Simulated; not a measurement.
`C[Si](C)(C)C#Cc1cc2sc(-c3cc4sc(-c5cc6sc(C#C[Si](C)(C)C)cc6s5)cc4s3)cc2s1`. Total charge 0; triplet. Geometry PBE-D4/def2-SVP, that of the neutral singlet.

```xyz
60

C    -5.612  -12.016   -3.001
Si   -6.186  -10.551   -4.050
C    -8.044  -10.276   -3.836
C    -5.757  -10.826   -5.870
C    -5.297   -9.034   -3.478
C    -4.695   -8.018   -3.105
C    -4.017   -6.867   -2.669
C    -3.135   -6.054   -3.389
C    -2.654   -4.984   -2.601
S    -1.565   -3.653   -2.871
C    -1.790   -3.074   -1.215
C    -1.101   -1.894   -0.754
C    -1.142   -1.322    0.521
C    -0.335   -0.164    0.600
S     0.051    0.984    1.850
C     1.098    1.896    0.754
C     1.787    3.076    1.214
C     2.664    3.890    0.493
C     3.150    4.963    1.278
S     4.236    6.293    1.003
C     4.015    6.868    2.669
C     4.694    8.018    3.105
C     5.298    9.034    3.478
Si    6.189   10.549    4.051
C     6.066   11.861    2.696
C     7.998   10.102    4.374
C     5.360   11.149    5.640
C     3.136    6.053    3.390
C     2.654    4.984    2.602
S     1.566    3.651    2.872
C     1.139    1.324   -0.521
C     0.332    0.167   -0.601
S    -0.054   -0.981   -1.851
C    -2.671   -3.885   -0.495
C    -3.154   -4.960   -1.279
S    -4.242   -6.288   -1.005
H    -4.521  -12.176   -3.107
H    -6.131  -12.946   -3.314
H    -5.831  -11.845   -1.928
H    -8.298  -10.084   -2.774
H    -8.388   -9.406   -4.432
H    -8.611  -11.170   -4.170
H    -6.075   -9.962   -6.488
H    -6.268  -11.733   -6.257
H    -4.665  -10.962   -6.005
H    -2.873   -6.254   -4.435
H    -1.732   -1.738    1.347
H     2.935    3.702   -0.554
H     5.008   12.119    2.487
H     6.593   12.788    3.003
H     6.523   11.501    1.752
H     8.080    9.316    5.152
H     8.483    9.722    3.452
H     8.563   10.992    4.720
H     5.408   10.373    6.431
H     4.292   11.392    5.463
H     5.864   12.062    6.021
H     2.878    6.250    4.438
H     1.730    1.739   -1.347
H    -2.945   -3.695    0.550
```

Single mean-field runs in def2-SVP are fitted with def2-universal-jkfit. At PBE0-D4/def2-SVP a singlet of charge 0 lies 1.71 eV below the triplet at the same geometry.

Question: Estimate the α-spin orbital energies around the gap (eV) with PBE-D4/def2-SVP, PBE0-D4/def2-SVP.

Answer: 
| orbital | PBE-D4/def2-SVP | PBE0-D4/def2-SVP |
| --- | --- | --- |
| HOMO−5 | -5.92 | -7.09 |
| HOMO−4 | -5.83 | -6.98 |
| HOMO−3 | -5.71 | -6.87 |
| HOMO−2 | -5.40 | -6.41 |
| HOMO−1 | -4.80 | -5.76 |
| HOMO | -3.11 | -3.68 |
| LUMO | -2.43 | -2.04 |
| LUMO+1 | -1.74 | -1.17 |
| LUMO+2 | -1.32 | -0.64 |
| LUMO+3 | -1.25 | -0.32 |
| LUMO+4 | -1.14 | -0.23 |
| LUMO+5 | -1.12 | -0.23 |
| β HOMO | -5.17 | -5.90 |
| β LUMO | -4.46 | -4.19 |

Wall times with 60 atoms in the input: PBE-D4/def2-SVP single point, 14 s; PBE0-D4/def2-SVP single point, 29 s. They ran on one NVIDIA H100 GPU, with 2 threads of AMD EPYC 7R13. Launch command: `dft run in.yaml --threads 2 --pin off --events-out ev --progress --plain --max-ram 32768MiB --backend cuda --devices 0, --max-vram 18GiB`. Each time covers all that its run computed. The hosts and some GPUs were shared with other jobs. The program was a development build.
